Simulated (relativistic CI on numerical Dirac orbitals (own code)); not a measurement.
One change at a time: Cf84+

Base calculation: Dirac-Coulomb-Breit CI, orbitals from a KLI potential per configuration, model QED (radiative potential, 1s self-energy scaled to tabulated hydrogen-like ionisation energies), unscaled Slater integrals.

Configuration list (outside the closed core [Ne]): 3s2 3p2, 3s2 3p 3d, 3s 3p3, 3s2 3d2, 3p4, 3s 3p2 3d, 3p2 3d2, 3s 3p 3d2, 3p3 3d, 3s2 3d 4s, 3s2 3d 4p, 3s2 3p 4s, 3s 3p 3d 4s, 3s2 3p 4p, 3p3 4s, 3s 3p 3d 4p, 3s2 3p 4d, 3p3 4p, 3s2 3p 4f, 3s 3p2 4s, 3p2 3d 4s, 3p2 3d 4p, 3s 3p2 4p, 3s 3p2 4d, 3s 3p2 4f, 3s2 4s2, 3s2 3p 5s, 3s2 4s 4p, 3s2 3p 5p, 3s2 3p 5d, 3s2 3p 5f, 3s2 4p2, 3s2 3p 5g, 3s 3p 4s2, 3s 3p 4s 4p, 3s 3p2 5s. Levels of other configurations are missing.

Variants: (1) valence Slater integrals scaled by 0.9; (2) configuration mixing switched off. Shifts of the energy above 3s2 3p2 3P_0, in eV, for the lowest level and the first level of each name with at least 55 % of one term (blank where a level changes its place among those of its configuration and J or its character, or is not in the variant):

```csv
Level,Base,Δ(1),Δ(2)
3s2 3p2 3P_0,0.00,0.00,0.00
3s2 3p2 3P_1,1431.39,+1.82,+0.10
3s2 3p2 1D_2,1443.50,+0.54,+0.73
3s2 3p 3d 3F°_2,1744.84,+3.28,-2.05
3s2 3p2 3P_2,2887.16,+1.90,+3.98
3s2 3p2 1S_0,2916.40,-0.72,+5.75
3s 3p3 3D°_3,3147.72,+3.84,+5.94
3s 3p3 3P°_0,3158.64,+3.82,+20.90
3s2 3p 3d 3P°_0,3248.80,-2.63,-18.71
3s 3p2 3d 5D_0,3422.97,+7.57,-0.82
3s2 3p 3d 3F°_4,3493.06,+3.33,+1.17
3s2 3p 3d 3D°_3,3536.51,-1.21,-1.09
3s2 3p 3d 1P°_1,3553.28,-2.62,-0.74
3s 3p2 3d 3G_5,3751.78,+3.70,-3.28
```

At this charge energies of transitions that change n are usually good to better than 1 %, and those within a shell (Δn = 0) to a few per cent.

Ionisation energy from the two ground configurations alone: base 13447.2 eV. The NIST ASD value (theoretical) is 13450 eV.

LS names give the leading component of a level, which can be under half, so a name can repeat, a term be missing and a line seem to break the LS rules.

Time and hardware: 3 timed runs behind this took 3.4 to 3.5 s of wall time each, on one thread (processor not recorded).
